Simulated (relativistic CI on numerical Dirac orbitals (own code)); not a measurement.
# Cn¹⁶⁺: q coefficients and field-shift factors

These numbers are calculated, not measured: Dirac-Coulomb-Breit CI, KLI orbitals optimised for each configuration, derivatives by finite differences, unscaled Slater integrals, QED left out (own radial code, finite nucleus).

Configurations in the expansion (outside the closed core [Xe] 4f14 5d10): 5f¹⁰6s²6p⁶, 5f¹²6s²6p⁴, 5f¹²6p⁶, 5f¹¹6s6p⁶, 5f¹²6s6p⁵, 5f¹¹6p⁶7s, 5f¹⁰6p⁶7s². Levels of other configurations are missing.

With x = (α/α₀)² − 1 an excitation energy changes as ω = ω₀ + qx; K = 2q/ω₀ is the relative enhancement. Terms are leading LS components, so labels can repeat. The field-shift factor is F = δν/δ⟨r²⟩ for the transition from the lowest level.

Lowest level 5f¹²6s²6p⁴ ⁵I8.

| Level | ω₀ (cm⁻¹) | q (cm⁻¹) | K | F (GHz/fm²) |
| --- | --- | --- | --- | --- |
| 5f¹²6s²6p⁴ ³I7 | 4443.6 | 65.06 | 0.0293 | 4.3 |
| 5f¹²6s²6p⁴ ³H6 | 5236.4 | -2406 | -0.919 | 3.96 |
| 5f¹²6s²6p⁴ ³F4 | 9383.4 | 1615 | 0.344 | -0.58 |
| 5f¹²6s²6p⁴ ³H6 | 9682.3 | 3206 | 0.662 | -3.09 |
| 5f¹²6s²6p⁴ ³G5 | 14708.7 | 2879 | 0.392 | -0.997 |
| 5f¹²6s²6p⁴ ³D3 | 16327.5 | 1562 | 0.191 | 0.696 |
| 5f¹²6s²6p⁴ ³F4 | 17858.3 | 3561 | 0.399 | -1.29 |
| 5f¹²6s²6p⁴ ³G5 | 20207.9 | 3125 | 0.309 | 3.74 |
| 5f¹²6s²6p⁴ ³F2 | 21658.1 | 3999 | 0.369 | -0.56 |
| 5f¹²6s²6p⁴ ³F4 | 30853.1 | 3470 | 0.225 | -0.706 |
| 5f¹²6s²6p⁴ ³D2 | 31751.6 | 2385 | 0.15 | 1.17 |
| 5f¹²6s²6p⁴ ³P0 | 35471.2 | 6113 | 0.345 | 5.78 |
| 5f¹²6s²6p⁴ ³D3 | 38737.6 | 4210 | 0.217 | 4.78 |
| 5f¹²6s²6p⁴ ³P1 | 39780.8 | 3287 | 0.165 | 6.82 |
| 5f¹²6s²6p⁴ ³H6 | 43426.3 | 9110 | 0.42 | -16.7 |
| 5f¹²6s²6p⁴ ³F4 | 51290.7 | 8018 | 0.313 | -12 |
| 5f¹²6s²6p⁴ ³H5 | 54512.3 | 44350 | 1.63 | 31.6 |
| 5f¹²6s²6p⁴ ⁵I7 | 57898.1 | 44760 | 1.55 | 32.3 |
| 5f¹²6s²6p⁴ ⁵H6 | 58394.2 | 41760 | 1.43 | 32.4 |
| 5f¹²6s²6p⁴ ³G3 | 59260.1 | 46740 | 1.58 | 29.1 |
| 5f¹²6s²6p⁴ ⁵G4 | 60821.6 | 45570 | 1.5 | 32.7 |
| 5f¹²6s²6p⁴ ¹D2 | 61095.6 | 12410 | 0.406 | 1.92 |
| 5f¹²6s²6p⁴ ³H5 | 65687.3 | 43000 | 1.31 | 34.1 |

At this charge energies of transitions that change n are usually good to better than 1 %, and those within a shell (Δn = 0) to a few per cent. Terms inside the open d or f shell come out 10 to 20 % too wide with unscaled integrals.
